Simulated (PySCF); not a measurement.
Several molecules and their computed UV-vis stick spectra, shuffled. The calculation used TDDFT PBE0/def2-SVPD, vertical, gas phase, core orbitals frozen in the response (PySCF). Geometries: PBE0-D3(BJ)/def2-SVP; one conformer of each isolated species. Triplets are in the Tamm–Dancoff approximation. Atoms past krypton carry core potentials; spin–orbit coupling is left out. Ions are computed without counter-ions or solvent.

A. `CC#CB(N)CC`
B. `C(c1ccccn1)(C)=C`
C. `O=C=[N][W-](<-[C-]#[O+])(<-[C-]#[O+])(<-[C-]#[O+])(<-[C-]#[O+])<-[C-]#[O+]`
D. `C=C(C)/C=C/C1=CC1=C`
E. `[H][Ga]([H])([H])<-[OH2]`

Lowest singlet levels (six at most, fewer where fewer were computed) with oscillator strengths:

1. 5.20 eV (f 0.000); 5.90 eV (f 0.096); 6.47 eV (f 0.000); 6.60 eV (f 0.031); 6.79 eV (f 0.001); 6.94 eV (f 0.004)
2. 3.10 eV (f 0.211); 4.95 eV (f 0.578); 5.14 eV (f 0.000); 5.30 eV (f 0.078); 5.45 eV (f 0.004); 5.85 eV (f 0.009); T1 1.99 eV
3. 2.86 eV (f 0.025 summed over 2 states); 2.96 eV (f 0.000); 2.99 eV (f 0.000); 3.14 eV (f 0.000); 3.15 eV (f 0.011); 3.50 eV (f 0.000); T1 2.42 eV
4. 4.52 eV (f 0.001); 4.93 eV (f 0.322); 4.96 eV (f 0.003); 5.04 eV (f 0.029); 6.08 eV (f 0.088); 6.34 eV (f 0.011); T1 3.17 eV
5. 5.63 eV (f 0.004); 5.79 eV (f 0.008); 7.09 eV (f 0.042); 7.22 eV (f 0.050); 7.70 eV (f 0.000); 7.74 eV (f 0.098); T1 5.35 eV

**Question.** Which spectrum belongs to which structure?

**Answer.** 1 = A, 2 = D, 3 = C, 4 = B, 5 = E.
- A: S1 at 5.20 eV, HOMO→LUMO (97%); Löwdin shares by element: HOMO carbon 85% or more; LUMO carbon 38% or more, boron 24%, nitrogen 14% (atoms not listed hold the other 24%); HOMO -7.21 and LUMO -0.20 eV.
- B: S1 at 4.52 eV, HOMO-1→LUMO (98%); Löwdin shares by element: HOMO carbon 65% or more (atoms not listed hold the other 35%); LUMO carbon 59% or more (atoms not listed hold the other 41%); HOMO -6.77 and LUMO -1.30 eV.
- C: S1 at 2.86 eV, HOMO-1/HOMO→LUMO (≥91%); for S1 the Löwdin share of tungsten is 32% in HOMO and at most 12% in LUMO; HOMO -2.37 and LUMO 1.60 eV.
- D: S1 at 3.10 eV, HOMO→LUMO (96%); Löwdin shares by element: HOMO carbon 76% or more (atoms not listed hold the other 24%); LUMO carbon 65% or more (atoms not listed hold the other 35%); HOMO -5.65 and LUMO -1.97 eV; point group Cs, 1 of its 6 listed states under f = 0.0005.
- E: S1 at 5.63 eV, HOMO→LUMO (98%); Löwdin shares by element: HOMO hydrogen 56% or more, gallium 40%; LUMO oxygen 30%, gallium 29%, hydrogen 27% or more; HOMO -7.69 and LUMO -0.87 eV; point group Cs, 1 of its 6 listed states under f = 0.0005.

A slash joins orbitals within 0.01 eV of each other, whose weights are summed (≥ marks a lower bound).

Cost: 5 timed runs behind this (TDDFT PBE0/def2-SVPD; inputs of 7 to 19 atoms) took 5.9 s to 7.8 min of wall time each (median 2.8 min), on one thread of Intel Xeon Platinum 8259CL (where recorded). Some hosts were shared with other jobs.
